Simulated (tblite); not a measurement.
Torsional barriers computed with GFN2-xTB (tblite), climbing-image nudged elastic band, gas phase; electronic energies of the top image counted from the start geometry. The bands met a force threshold of 0.05 eV/Å; their tops weren't refined or checked by frequencies and can lie a kcal/mol or more above the method's true saddle points. Atom numbers follow the mapped SMILES.

**Question.** Rank the forward barriers of these bands, lowest first.
A. `[CH2:1]=[C:2]([Br:3])[S@:4]([CH3:5])=[O:6]`: Br3–C2–S4–C5 from -76° to 79°
B. `[F:1][CH:2]([C:3]([F:4])([F:5])[F:6])[C:7]([F:8])([F:9])[F:10]`: F1–C2–C3–F4 from -59° to 62°
C. `[CH3:1][O:2][C:3]1=[CH:4][CH:5]=[O+:6][B@H-:7]([NH2:8])[O:9]1`: O9–C3–O2–C1 from -2° to 178°
D. `[CH3:1][C@@H:2]([F:3])[O:4][B:5]([OH:6])[OH:7]`: C1–C2–O4–B5 from 159° to -61°

**Answer.** B (1.1 kcal/mol), D (2.9 kcal/mol), A (4.8 kcal/mol), C (12.3 kcal/mol).

```
                 SMILES                            ends of the turned bond  barrier (kcal/mol)  end above start (kcal/mol)  dihedral at top (°)  bond at start (Å)  bond at top (Å)  Eyring rate at 298 K (s⁻¹)
   FC(C(F)(F)F)C(F)(F)F                        sp3 C–F carbon / CF3 carbon                 1.1                         0.0                    2              1.544            1.555                   1 × 10^12
       C[C@@H](F)OB(O)O                sp3 C–F carbon / boron-bound oxygen                 2.9                         0.1                 -116              1.381            1.381                   5 × 10^10
       C=C(Br)[S@](C)=O  fully substituted alkene carbon / sulfinyl sulfur                 4.8                         2.7                    4              1.837            1.865                    2 × 10^9
COC1=CC=[O+][B@H-](N)O1       vinylic carbon bearing oxygen / ether oxygen                12.3                         5.7                   93              1.329            1.367                    6 × 10^3
```

Rates take the electronic barrier for the free energy of activation. GFN2-xTB barriers can miss by several kcal/mol, and conformer orders can be wrong, so the ranking may change at better levels.

Cost: 4 timed runs behind this (inputs of 11 to 17 atoms) took 2.7 to 11 s of wall time each, on one thread of Arm Neoverse V1 (where recorded). Some hosts were shared with other jobs.
